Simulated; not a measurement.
Ideal-gas functions of H4NPSSi, SMILES `SP1N[SiH2]1` at 298.15 K and 1 bar, from a frequency run at PBE0-D4/def2-TZVP.

Molar mass 109.17 g/mol, point group C1 (symmetry number 1), electronic degeneracy 1, moments of inertia 71.89, 216.676, 247.463 u Å². Harmonic wavenumbers (cm⁻¹, unscaled): 135, 237, 269, 352, 435, 496, 517, 613, 650, 739, 812, 912, 987, 1005, 2240, 2257, 2697, 3648.

Use S(trans) = R[1.5 ln M + 2.5 ln T − 1.1517]; rotational temperatures θ = 24.2544 K / I; S(rot) = R[ln(√π/σ · √(T³/θAθBθC)) + 1.5]; for each mode x = 1.438777 ν̃/T, S = R[x/(eˣ − 1) − ln(1 − e⁻ˣ)] and H = RT x/(eˣ − 1); 1 cm⁻¹ = 0.0119627 kJ/mol; R = 8.31446 J/(mol·K).

By hand: the entropy, in J/(mol·K).

Translation 167.4. Rotation: θ = 0.3374, 0.1119, 0.098 K, giving 111.6. Vibration, mode by mode: 12.02, 7.64, 6.71, 4.84, 3.52, 2.80, 2.58, 1.79, 1.55, 1.10, 0.83, 0.56, 0.41, 0.38, 0.00, 0.00, 0.00, 0.00, in all 46.7. Electronic 0.0. Sum 325.7 J/(mol·K).

By hand: H − E and G − E in kJ/mol, counted from the electronic energy.

Zero-point energy ½ × 19001 × 0.0119627 = 113.7; thermal vibration 8.7; translation, rotation and pV give 4 RT = 9.9. H − E = 132.3 kJ/mol, and G − E = 132.3 − 298.15 × 325.7/1000 = 35.2 kJ/mol.

Vibration gives 14 % of the entropy, 12.0 J/(mol·K) of it from the mode under 150 cm⁻¹: soft modes count most, and the harmonic formula is weakest for them. The sum counts one conformer and one mirror image; others add a mixing term.

Wall-clock times of runs on this molecule (8 atoms): PBE0-D4/def2-TZVP relaxation, 38 s; PBE0-D4/def2-TZVP vibrational analysis, 2.3 min. They ran on 2 threads of Arm Neoverse V2. The hosts were shared, and the program was a development build.
